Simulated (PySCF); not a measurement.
## No(90+) (nobelium, charge +90) across methods

[Ne] 3s2, closed-shell 1S. All numbers are calculated (PySCF 2.14, scalar relativity by spin-free X2C-1e, in an uncontracted even-tempered set (16 s from 37 bohr⁻², ratio 2.5; 13 p from 48 bohr⁻², ratio 2.5; 4 d from 170 bohr⁻², ratio 2.7; 4 f from 260 bohr⁻², ratio 2.7)).

```csv
method,E (hartree),mean ε 2s (eV),mean ε 2p (eV),mean ε 3s (eV),Σ⟨r²⟩ (bohr²),⟨S²⟩
PBE0,-24308.91,-38447.5,-32804.8,-15599.9,0.05254,0.000
UHF,-24304.03684,-38720.1,-32998.8,-15654.5,0.05256,0.000
PBE,-24310.38,-38356.0,-32739.6,-15581.3,0.05254,0.000
BHandHLYP,-24308.30,-38539.7,-32871.1,-15619.6,0.05255,0.000
r2SCANh,-24308.07,-38438.9,-32794.3,-15588.8,0.05256,0.000
r2SCAN,-24308.47,-38407.6,-32771.5,-15581.4,0.05256,0.000
```

**Question.** Estimate the same row for LDA.

**Answer.** E (hartree) = -24289.56; mean ε 2s (eV) = -38323.8; mean ε 2p (eV) = -32729.9; mean ε 3s (eV) = -15574.3; Σ⟨r²⟩ (bohr²) = 0.05257; ⟨S²⟩ = 0.000.

Spin-orbit coupling, which splits the p, d and f shells strongly at this Z, is absent.
